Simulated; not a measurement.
F$_{6}$Si$_{2}$, triplet, at the geometry of the source list (a higher spin typed on purpose: for a closed-shell molecule this is an excited state). Base run: BLYP/STO-3G.

The input:
Input:
```yaml
crystal:
  periodic: [false, false, false]
  atoms:
    - {symbol: F, position_ang: [1.90460000, -0.27700000, -1.23620000]}
    - {symbol: Si, position_ang: [1.11560000, -0.06470000, 0.11950000]}
    - {symbol: F, position_ang: [1.77810000, 1.22330000, 0.75800000]}
    - {symbol: F, position_ang: [1.60380000, -1.25280000, 1.04440000]}
    - {symbol: Si, position_ang: [-1.11560000, 0.06470000, -0.11950000]}
    - {symbol: F, position_ang: [-1.60380000, 1.25280000, -1.04440000]}
    - {symbol: F, position_ang: [-1.77810000, -1.22330000, -0.75800000]}
    - {symbol: F, position_ang: [-1.90460000, 0.27700000, 1.23620000]}
basis:
  gaussian:
    orbitals: STO-3G
hamiltonian:
  xc: blyp
magnetization: {spin_polarized: true, initial_magnetization: 2}
```

The base run was repeated with changes; each row names its change, and settings that it needs were set with it.

| change | ΔE vs base (kcal/mol) | <S^2> |
|---|---|---|
| base | 0.000 | 2.001 |
| charge = 1; multiplicity = 4; reference = restricted open-shell | 156.9 | 3.750 |
| charge = 1; multiplicity = 2 | -18.11 | 0.752 |
| charge = -1; multiplicity = 2 | 38.32 | 0.750 |
| charge = 1; multiplicity = 4 | 156.7 | 3.751 |
| charge = 0; multiplicity = 5 | 217.1 | 6.000 |
| charge = 2; multiplicity = 3 | 304.8 | 2.003 |
| reference = restricted open-shell | 0.146 | 2.000 |
| charge = 0; multiplicity = 1 | -156.1 | 0.000 |
| charge = 0; multiplicity = 7 | 443.9 | 12.000 |

All states are at the same geometry, so the differences are vertical. Another spin state of an ion may lie lower. Anions depend strongly on diffuse functions, and one that lies above the neutral species isn't bound at this level. A row whose <S^2> is well above S(S+1) is a mixture of spin states.
